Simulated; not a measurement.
Energy profile

The step: C₃H₉Al ([CH3][Al]([CH3])[CH3]) + NH₃ → C₂H₈AlN ([CH3][Al]([CH3])[NH2]) + CH₄; bonds formed: C2–H5; dative contacts that become bonds: Al1–N6; bonds broken: Al1–C2, H5–N6 (atoms numbered as in the saddle structure below).

```json
{"atom": "Al1", "x (Å)": "-0.0142", "y (Å)": "-0.3557", "z (Å)": "-0.0355"}
{"atom": "C2", "x (Å)": "0.1311", "y (Å)": "1.7565", "z (Å)": "0.4946"}
{"atom": "C3", "x (Å)": "-1.6260", "y (Å)": "-1.0658", "z (Å)": "0.8184"}
{"atom": "C4", "x (Å)": "1.7662", "y (Å)": "-1.1501", "z (Å)": "0.1416"}
{"atom": "H5", "x (Å)": "-0.1309", "y (Å)": "1.2618", "z (Å)": "-0.8203"}
{"atom": "N6", "x (Å)": "-0.3407", "y (Å)": "0.3629", "z (Å)": "-1.7852"}
{"atom": "H7", "x (Å)": "-0.7623", "y (Å)": "2.3627", "z (Å)": "0.6621"}
{"atom": "H8", "x (Å)": "0.3917", "y (Å)": "1.3335", "z (Å)": "1.4784"}
{"atom": "H9", "x (Å)": "0.9670", "y (Å)": "2.4137", "z (Å)": "0.2392"}
{"atom": "H10", "x (Å)": "-2.5062", "y (Å)": "-0.4430", "z (Å)": "0.6298"}
{"atom": "H11", "x (Å)": "-1.5150", "y (Å)": "-1.1447", "z (Å)": "1.9045"}
{"atom": "H12", "x (Å)": "-1.8576", "y (Å)": "-2.0715", "z (Å)": "0.4511"}
{"atom": "H13", "x (Å)": "1.8074", "y (Å)": "-2.1367", "z (Å)": "-0.3328"}
{"atom": "H14", "x (Å)": "2.5445", "y (Å)": "-0.5364", "z (Å)": "-0.3233"}
{"atom": "H15", "x (Å)": "2.0514", "y (Å)": "-1.2918", "z (Å)": "1.1891"}
{"atom": "H16", "x (Å)": "-1.2636", "y (Å)": "0.3724", "z (Å)": "-2.1966"}
{"atom": "H17", "x (Å)": "0.3573", "y (Å)": "0.3320", "z (Å)": "-2.5151"}
```

Electronic energies by CCSD(T) at an estimated basis limit (MP2 extrapolated from triple and quadruple zeta, plus CCSD(T) − MP2 in triple zeta), on PBE0-D4/def2-TZVP structures; C3H12AlN, singlet; no counterpoise correction. Computed with an electronic-structure code (basis: def2-TZVPP and def2-QZVPP); correlated methods freeze the cores. Extrapolation: Hartree–Fock as exp(−7.88 √X), correlation as X^−2.97.

Problem. Give the profile in kcal/mol, counted from the separated reactants. (Judge from chemistry; the value comes from the calculation.)

Solution. Computed:
```csv
point,kcal/mol
"separated: C3H9Al (linked as [CH3][Al]([CH3])[CH3]; Al1, C2, C3, C4, H7, H8, H9, H10, H11, H12, H13, H14, H15; singlet) + NH3 (H5, N6, H16, H17; singlet)",0.00
start structure,-25.41
saddle,5.86
end structure,-27.17
"separated: C2H8AlN (linked as [CH3][Al]([CH3])[NH2]; Al1, C3, C4, N6, H10, H11, H12, H13, H14, H15, H16, H17; singlet) + CH4 (C2, H5, H7, H8, H9; singlet)",-25.42
```

The T1 diagnostic stays at or below 0.010. The start structure is not quite a true minimum (one mode of 80i cm⁻¹).

The step is the kind of exchange with an N–H group that builds nitride films in atomic layer and chemical vapour deposition.

For scale, one of the runs: CCSD(T)/def2-TZVPP, 334 basis functions, launched by `dft run in.yaml --threads 8 --pin off --events-out ev --progress --plain --max-ram 19148MiB`. Hardware: 8 CPU threads of a Oxide Virtual Turin-like, shared host. Wall time 4 min; peak host memory 15 GiB.
